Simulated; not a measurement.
Consider the formal hydrolysis of the Si–C bond: `C[SiH](S)C=O` + H₂O → `O=C[SiH](O)S` + CH₄.

Isolated molecules relaxed with PBE0-D4/def2-TZVP; ΔE leaves out vibrations. CBS: MP2 limit from def2 TZ/QZ plus the TZ coupled-cluster correction, frozen cores. This one scheme is used for every species. DFT in def2-TZVPP. B3LYP here is the variant with VWN-RPA as its local correlation; programs differ in this. One conformer a species, not always the lowest.

```tsv
level	ΔE (kJ/mol)	difference from CCSD(T)/CBS
PBE-D4	-95.9	4.5
B3LYP-D4	-105.9	-5.5
ωB97X-V	-104.1	-3.7
ωB97M-V	-104.1	-3.7
B2PLYP	-109.1	-8.7
PBE	-98.3	2.1
r2SCAN	-107.3	-6.9
PBE0	-99.1	1.3
B3LYP	-109.6	-9.2
HF/def2-TZVPP	-116.5	-16.1
MP2/def2-TZVPP	-103.5	-3.1
SCS-MP2/def2-TZVPP	-106.4	-6.0
MP2/def2-QZVPP	-102.1	-1.7
HF/CBS(def2)	-116.7	-16.3
MP2/CBS(def2)	-101.0	-0.6
CCSD/CBS(def2)	-101.4	-1.0
CCSD(T)/CBS	-100.4	0
```

Largest T1 diagnostic among the species: 0.014.

In def2-TZVPP, CCSD(T) changes the Hartree–Fock value by +13.7 kJ/mol (the triples alone add +1.0 kJ/mol) and MP2 changes it by +13.0 kJ/mol. The D4 term adds +3.6 kJ/mol with B3LYP and +2.2 kJ/mol with PBE0; it sums over pairs of atoms, weighted by their polarisabilities, and B3LYP, whose exchange is more repulsive, gets the larger term.

CCSD(T)/CBS has its own doubt, a few kJ/mol and more with outer-core shells, so smaller differences from it don't rank the levels.

Wall times of runs on species here (3 to 11 atoms): B97M-V/def2-TZVPP single point (2 runs), 0.55 to 1 s each on 2 threads; CCSD(T)/def2-TZVPP single point (4 runs), 0.3 s to 3.1 min each on 2 to 4 threads. They ran on Arm Neoverse V1 or Intel Xeon Platinum 8488C (where recorded). Some hosts were shared, so the times are rough. The program was a development build.
